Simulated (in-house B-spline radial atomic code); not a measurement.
RPA and G0W0 on TPSS: Fr IX (Fr8+)

Configuration [Xe] 4f14 5d10 6s1, highest spin, mean-field start TPSS. Computed with an all-electron radial atomic-structure program (B-spline basis): all electrons, scalar-relativistic (spin-free one-electron X2C), finite nucleus, each spin shell either full or empty, empty states to l = 9 with an (l + 1/2)⁻⁴ tail; G0W0 by contour deformation at full frequency.

Without the two-electron picture change, the correlation of inner shells comes somewhat too large for so heavy an element.

Command:
```bash
python run_gw.py task.json out
```
Settings (radii: box in bohr, nucleus in fm):
```
Z                        87
electrons                79
configuration            [Xe] 4f14 5d10 6s1
hamiltonian              x2c
method                   tpss,tpss
lmax                     9
rms_radius               5.6951
spin_polarised           True
box_radius               7.7
intervals                65
ion_configuration        [Xe] 4f14 5d10
```

Time taken, with all properties: 5.1 s on 1 thread of AMD EPYC 9R45 96-Core Processor, with other jobs on the host.

Energies (hartree):

| term | value |
| --- | --- |
| mean-field total | -24249.65500 |
| Hartree-Fock functional on these orbitals | -24244.11562 |
| direct second order | -8.1356 |
| second-order exchange | 2.0156 |
| SOSEX correction | 1.9164 |

Q: What is the RPA correlation energy, and what remains with SOSEX?

A: RPA gives -7.2713 hartree (-2.5 eV per electron); RPA + SOSEX gives -5.3549, and the second-order doubles -6.1201 hartree (no singles). SOSEX takes back 26 % of the RPA value.

Quasi-particle levels (eV):

| level | occupied | mean field | Σx - vxc | Σc | QP weight | G0W0 |
| --- | --- | --- | --- | --- | --- | --- |
| 6s up | yes | -116.44 | -4.50 | ? | ? | ? |
| 5d down | yes | -154.48 | -10.97 | -0.28 | 0.967 | -165.73 |
| 5d up | yes | -154.98 | -11.09 | -0.37 | 0.861 | -166.44 |
| 6s down | no | -114.95 | 9.60 | -3.39 | 0.971 | -108.74 |

G0W0 = mean field + (Σx - vxc) + Σc, with Σc (partial-wave tail included) taken at the quasi-particle energy. Only the outer levels were computed. Levels of low weight are left out.

Q: Where does G0W0 put 6s up?

A: At -123.54 eV, with Σc = -2.60 eV and a quasi-particle weight of 0.977. The tabulated removal energy is 120 ± 2.2 eV (NIST, tabulated theory); the calculation leaves out spin-orbit coupling, Breit and QED terms, and what these don't explain is the method's own error.

Q: What does it cost to remove one electron (to [Xe] 4f14 5d10) by differences of total energies, each species on its own start (correlation terms add to the Hartree-Fock functional)?

A: TPSS 123.05 eV, Hartree-Fock functional 120.55 eV, + RPA 123.29 eV, + RPA + SOSEX 122.56 eV, + second order 123.82 eV. Tabulated: 120 ± 2.2 eV (NIST, tabulated theory); the calculation leaves out spin-orbit coupling, Breit and QED terms, and what these don't explain is the method's own error.
